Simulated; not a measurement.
Reaction (ligand exchange at the Si–O bond): `[AlH2][O][SiH2]Br` + `C=N` → `C=N[SiH2]Br` + `[OH][AlH2]`

Gas-phase electronic energies from the program, PBE0-D4/def2-TZVP geometries. CCSD(T)/CBS adds triple-zeta CCSD(T) − MP2 to the extrapolated MP2 energy (def2 sets, frozen cores). This one scheme is used for every species. Functionals use def2-TZVPP. For Br outer-core shells are correlated without core-valence functions, which leaves a few kJ/mol of doubt a bond. Scalar relativity is left out up to krypton. Each species was taken in one conformer, which may not be the lowest.

`[AlH2][O][SiH2]Br`:

Cartesian coordinates in Å:
```
Al 0.928 -1.638 -0.110
O -0.075 -0.279 -0.214
Si -0.814 1.141 -0.064
Br 0.224 2.366 1.480
H 0.526 -2.764 0.918
H 2.173 -1.700 -1.076
H -2.209 0.967 0.395
H -0.753 1.907 -1.329
```

`C=N`:

Cartesian coordinates in Å:
```
C -0.165 0.289 -0.204
N 0.702 -0.168 0.589
H -0.963 -0.302 -0.670
H -0.139 1.350 -0.459
H 0.565 -1.168 0.743
```

`C=N[SiH2]Br`:

Z-matrix (Å, degrees):
```
Si
N 1 1.735
Br 1 2.213 2 108.0
H 1 1.488 2 112.6 3 118.7
H 1 1.478 2 108.7 3 -117.3
C 2 1.259 1 122.8 3 -115.2
H 6 1.102 2 124.3 1 0.3
H 6 1.096 2 120.1 1 -179.7
```

`[OH][AlH2]`:

```xyz
5

O    -0.850    0.042   -0.870
Al    0.242   -0.196    0.406
H    -0.807    0.787   -1.467
H     1.407    0.852    0.647
H     0.008   -1.485    1.283
```

CCSD(T)/CBS gives +0.88 eV.

Problem. Another level gave +0.85 eV. Which?
A. HF/def2-TZVPP
B. SCS-MP2/def2-TZVPP
C. PBE/def2-TZVPP
D. MP2/def2-TZVPP

Solution. D. MP2/def2-TZVPP 0.85, PBE 0.76, SCS-MP2/def2-TZVPP 0.90, HF/def2-TZVPP 1.03 eV.

Largest T1 diagnostic among the species: 0.012.

From PBE to PBE0 (25 % exact exchange), in def2-TZVPP and without D4, ΔE moves by +0.06 eV. In def2-TZVPP, CCSD(T) changes the Hartree–Fock value by −0.14 eV (the triples alone add −0.03 eV) and MP2 changes it by −0.18 eV.

CCSD(T)/CBS has its own doubt, a few kJ/mol and more with outer-core shells, so smaller differences from it don't rank the levels.

Wall-clock times of runs on species here (5 to 8 atoms): PBE0-D4/def2-TZVPP single point (4 runs), 0.7 to 2.5 s each; PBE0-D4/def2-TZVP relaxation (4 runs), 2.9 to 18 s each; CCSD(T)/def2-TZVPP single point (4 runs), 2.5 to 58 s each; PBE0-D4/def2-TZVP vibrational analysis (3 runs), 11 to 72 s each. They ran on 2 to 4 threads of Arm Neoverse V2 or Intel Xeon 6975P-C (where recorded). Some hosts were shared, and the program was a development build.
